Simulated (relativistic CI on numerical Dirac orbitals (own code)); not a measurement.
## Inner-shell lines of Sg⁷¹⁺

Calculated at this level of theory: Dirac-Coulomb-Breit CI, orbitals from a KLI potential per configuration, model QED, unscaled Slater integrals (own radial code, finite nucleus).

CI space (outside the closed core 1s2 2s2 3s2 3p6 3d10): 2p6 4s2 4p5, 2p5 4s2 4p5 4d, 2p5 4s2 4p5 5s, 2p5 4s2 4p5 5d, 2p5 4s 4p6 4d, 2p5 4s 4p6 5d, 2p5 4s 4p6 5s. Levels of other configurations are missing.

The table holds the strongest lines. The upper levels have an inner-shell vacancy. Auger decay, open to those above the ionisation limit, is not computed, and radiative decays to configurations outside the model are missing too. Absolute energies can be off by a few tenths of a per cent, so close lines can change order. LS names give the leading component, which can be well under half, for lower levels too. Brackets number the levels in order of energy.

| E (eV) | Upper | Lower | A (s⁻¹) | gA (s⁻¹) |
| --- | --- | --- | --- | --- |
| 23388.5 | 2p5 4s2 4p5 4d 4D_5/2 [11] | 2p6 4s2 4p5 2P°_3/2 [1] | 9.10e+13 | 5.46e+14 |
| 23389.2 | 2p5 4s2 4p5 4d 4P_1/2 [13] | 2p6 4s2 4p5 2P°_3/2 [1] | 3.02e+14 | 6.04e+14 |
| 23389.3 | 2p5 4s2 4p5 4d 4D_3/2 [32] | 2p6 4s2 4p5 2P°_1/2 [2] | 1.68e+14 | 6.71e+14 |
| 23521.2 | 2p5 4s2 4p5 4d 2P_1/2 [23] | 2p6 4s2 4p5 2P°_3/2 [1] | 1.03e+15 | 2.07e+15 |
| 23524.5 | 2p5 4s2 4p5 4d 2D_5/2 [24] | 2p6 4s2 4p5 2P°_3/2 [1] | 2.76e+15 | 1.65e+16 |
| 23531.6 | 2p5 4s2 4p5 4d 2P_3/2 [25] | 2p6 4s2 4p5 2P°_3/2 [1] | 2.73e+15 | 1.09e+16 |
| 23533.9 | 2p5 4s2 4p5 4d 2P_1/2 [43] | 2p6 4s2 4p5 2P°_1/2 [2] | 2.98e+15 | 5.95e+15 |
| 23538.4 | 2p5 4s2 4p5 4d 2D_3/2 [44] | 2p6 4s2 4p5 2P°_1/2 [2] | 2.92e+15 | 1.17e+16 |
| 23550.7 | 2p5 4s2 4p5 4d 2D_5/2 [27] | 2p6 4s2 4p5 2P°_3/2 [1] | 1.18e+14 | 7.06e+14 |
| 23551.4 | 2p5 4s2 4p5 4d 2P_3/2 [28] | 2p6 4s2 4p5 2P°_3/2 [1] | 1.43e+14 | 5.71e+14 |
| 23551.9 | 2p5 4s2 4p5 4d 2S_1/2 [29] | 2p6 4s2 4p5 2P°_3/2 [1] | 1.80e+15 | 3.60e+15 |
| 24875.4 | 2p5 4s2 4p5 5s 2D_5/2 [63] | 2p6 4s2 4p5 2P°_3/2 [1] | 9.96e+13 | 5.97e+14 |
| 25485.4 | 2p5 4s2 4p5 5d 2P_3/2 [82] | 2p6 4s2 4p5 2P°_3/2 [1] | 1.58e+14 | 6.32e+14 |
| 25486.2 | 2p5 4s2 4p5 5d 2D_5/2 [84] | 2p6 4s2 4p5 2P°_3/2 [1] | 3.35e+14 | 2.01e+15 |
| 25488.4 | 2p5 4s2 4p5 5d 2S_1/2 [86] | 2p6 4s2 4p5 2P°_3/2 [1] | 8.74e+14 | 1.75e+15 |
| 25488.8 | 2p5 4s2 4p5 5d 2P_3/2 [87] | 2p6 4s2 4p5 2P°_3/2 [1] | 3.41e+14 | 1.36e+15 |
| 25497.7 | 2p5 4s2 4p5 5d 2P_1/2 [90] | 2p6 4s2 4p5 2P°_3/2 [1] | 4.47e+14 | 8.95e+14 |
| 25501.0 | 2p5 4s2 4p5 5d 2D_5/2 [91] | 2p6 4s2 4p5 2P°_3/2 [1] | 8.10e+14 | 4.86e+15 |
| 25501.6 | 2p5 4s2 4p5 5d 2P_3/2 [92] | 2p6 4s2 4p5 2P°_3/2 [1] | 8.71e+14 | 3.48e+15 |
| 25509.4 | 2p5 4s2 4p5 5d 2P_1/2 [115] | 2p6 4s2 4p5 2P°_1/2 [2] | 1.35e+15 | 2.70e+15 |
| 25510.4 | 2p5 4s2 4p5 5d 2D_3/2 [116] | 2p6 4s2 4p5 2P°_1/2 [2] | 1.34e+15 | 5.35e+15 |
| 25510.5 | 2p5 4s2 4p5 5d 2D_5/2 [93] | 2p6 4s2 4p5 2P°_3/2 [1] | 1.22e+14 | 7.33e+14 |
| 31264.5 | 2p5 4s2 4p5 4d 4D_1/2 [132] | 2p6 4s2 4p5 2P°_3/2 [1] | 3.74e+14 | 7.48e+14 |
| 31278.6 | 2p5 4s2 4p5 4d 4P_1/2 [136] | 2p6 4s2 4p5 2P°_3/2 [1] | 1.90e+15 | 3.80e+15 |
| 31283.3 | 2p5 4s2 4p5 4d 2D_5/2 [137] | 2p6 4s2 4p5 2P°_3/2 [1] | 2.27e+15 | 1.36e+16 |
| 31284.6 | 2p5 4s2 4p5 4d 2P_3/2 [138] | 2p6 4s2 4p5 2P°_3/2 [1] | 2.17e+15 | 8.70e+15 |
| 31290.4 | 2p5 4s2 4p5 4d 2D_3/2 [148] | 2p6 4s2 4p5 2P°_1/2 [2] | 2.21e+15 | 8.84e+15 |
| 31310.7 | 2p5 4s2 4p5 4d 2P_1/2 [149] | 2p6 4s2 4p5 2P°_1/2 [2] | 2.29e+15 | 4.58e+15 |
| 33324.8 | 2p5 4s2 4p5 5d 4P_1/2 [170] | 2p6 4s2 4p5 2P°_3/2 [1] | 8.83e+14 | 1.77e+15 |
| 33325.2 | 2p5 4s2 4p5 5d 4F_5/2 [171] | 2p6 4s2 4p5 2P°_3/2 [1] | 2.38e+14 | 1.43e+15 |
| 33327.1 | 2p5 4s2 4p5 5d 2D_5/2 [172] | 2p6 4s2 4p5 2P°_3/2 [1] | 8.32e+14 | 4.99e+15 |
| 33329.1 | 2p5 4s2 4p5 5d 2P_3/2 [173] | 2p6 4s2 4p5 2P°_3/2 [1] | 9.64e+14 | 3.86e+15 |
| 33331.0 | 2p5 4s2 4p5 5d 2D_3/2 [189] | 2p6 4s2 4p5 2P°_1/2 [2] | 6.68e+14 | 2.67e+15 |
| 33333.7 | 2p5 4s2 4p5 5d 2P_1/2 [190] | 2p6 4s2 4p5 2P°_1/2 [2] | 1.08e+15 | 2.16e+15 |
| 33356.4 | 2p5 4s2 4p5 5d 2D_3/2 [191] | 2p6 4s2 4p5 2P°_1/2 [2] | 3.99e+14 | 1.60e+15 |

The run behind this took 1.1 s of wall time on one thread (processor not recorded).
